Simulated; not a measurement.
Reactions of `CO[SiH](N)[SiH3]`.

Gas-phase electronic energies from the program, PBE0-D4/def2-TZVP geometries. CCSD(T)/CBS is the MP2 limit (def2-TZVPP, def2-QZVPP) plus CCSD(T) − MP2 in def2-TZVPP, frozen cores. This one scheme is used for every species, atoms too. Open shells (•) are unrestricted, without spin–orbit coupling. Spin–orbit coupling would lower the free atoms: a little for C, O, Si. Bonds to Se are less sure, by a few kJ/mol each and by 10 to 20 or more in all where they break to atoms, as the def2 sets lack core-valence functions. Scalar relativity is left out up to krypton. Each species was taken in one conformer, which may not be the lowest.

Order these by ΔE at CCSD(T)/CBS, lowest first. (Estimate.)
A. `CO[SiH](N)[SiH3]` → `[SiH3]`• + `CO[SiH]N`•
B. `CO[SiH](N)[SiH3]` → C• + 9 H• + N• + O• + 2 Si•
C. `CO[SiH](N)[SiH3]` + HCl → `CO[SiH](N)Cl` + SiH₄
D. `CO[SiH](N)[SiH3]` + H₂ → `CO[SiH2]N` + SiH₄
E. `CO[SiH](N)[SiH3]` + `NC(N)(F)F` → `NC(F)(F)N[SiH3]` + `CO[SiH2]N`
F. `CO[SiH](N)[SiH3]` → `C[Si](N)(O)[SiH3]`
G. `CO[SiH](N)[SiH3]` + `C=NC(C)(F)F` → `CO[SiH](C)[SiH3]` + `C=NC(N)(F)F`
H. `CO[SiH](N)[SiH3]` + H₂Se → `N[SiH]([SiH3])[SeH]` + CH₃OH

C (-122.4 kJ/mol), F (-103.9 kJ/mol), E (-52.6 kJ/mol), D (-27.9 kJ/mol), H (+35.0 kJ/mol), G (+66.1 kJ/mol), A (+340.4 kJ/mol), B (+4830.4 kJ/mol).

Largest T1 diagnostic: 0.015, for `[SiH3]`•.

Wall times of runs on species here (2 to 15 atoms): PBE0-D4/def2-TZVPP single point (17 runs), 0.05 to 9.6 s each on 2 to 4 threads, plus one NVIDIA H100 GPU for 3 of the runs; PBE0-D4/def2-TZVP vibrational analysis (10 runs), 0.15 s to 4 min each on 2 to 4 threads. They ran on various AMD EPYC, Arm Neoverse and Intel Xeon processors (where recorded). Some hosts and some GPUs were shared, so the times are rough. The program was a development build.
